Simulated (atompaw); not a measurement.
**What one change does to a pseudopotential (californium (Cf), PAW (atompaw))**

| Property | Result |
| --- | --- |
| Element | Cf |
| Generator | atompaw 4.2.0.5 |
| Type | PAW |
| Functional | PBE |
| Relativity | scalar-relativistic |
| Frozen core | [Xe] 4f14 5d10 |
| Valence charge | 20 |
| Reference configuration | 5f9.5 6s2 6p6 6d0.5 7s2 7p0 |
| Partial waves | 6s (bound): rc 1.40 bohr; 7s (bound): rc 2.00 bohr; 6p (bound): rc 2.35 bohr; 7p (bound, empty): rc 3.00 bohr; 6d (bound): rc 3.00 bohr; 6d channel at 4.65 Ry: rc 3.00 bohr; 5f (bound): rc 1.35 bohr; 5f channel at 0.95 Ry: rc 1.35 bohr |
| Local potential | bessel scheme, radius 2.95 bohr |
| Core correction | smooth core density matched at 1.85 bohr |
| Augmentation charge | sinc compensation charge, radius 2.70 bohr; PAW radius 3.00 bohr; waves and projectors: custom rrkj gramschmidtortho |

Change: reference 5f10 6s2 6p6 6d0 7s0 7p0.

Cutoffs: the cutoffs (Ry, on a coarse ladder) from which the occupation-weighted sum of valence levels, in a spherical-Bessel basis at the reference potential, stays within 10 and 1 mRy of its value at 400 Ry; they do not see the model core or the augmentation charge, which bear on the density cutoff.

Task: What does the change do?

Result: The potential gets neither clearly harder nor softer (110 Ry and 180 Ry → 110 Ry and 180 Ry); the range in which the d phases agree narrows (upper end 2.6 → 1.2); neither file shows a bound ghost.

| quantity | base | changed |
| --- | --- | --- |
| cutoff, loose | 110 Ry | 110 Ry |
| cutoff, tight | 180 Ry | 180 Ry |
| bound ghosts | none | none |
| s: phases at 3.01 bohr within 0.05 rad from the reference energy up to (Ry; the scan ends near 5) | 4.1 | 3.1 |
| p: phases at 3.01 bohr within 0.05 rad from the reference energy up to (Ry; the scan ends near 5) | to the end of the scan | 4.8 |
| d: phases at 3.01 bohr within 0.05 rad from the reference energy up to (Ry; the scan ends near 5) | 2.6 | 1.2 |
| f: phases at 3.01 bohr within 0.05 rad from the reference energy up to (Ry; the scan ends near 5) | to the end of the scan | 4.4 |
| lowest overlap eigenvalue by channel | s 0.24, p 0.07, d 0.88, f 1.00 | s 0.26, p 0.54, d 0.87, f 1.00 |

 The cutoffs see the waves, projectors and local potential, not the compensation charge or the core.

Time and hardware: of two timed runs behind this, the shorter needed 9.9 s of wall time and the longer 12 s, on one thread (processor not recorded).
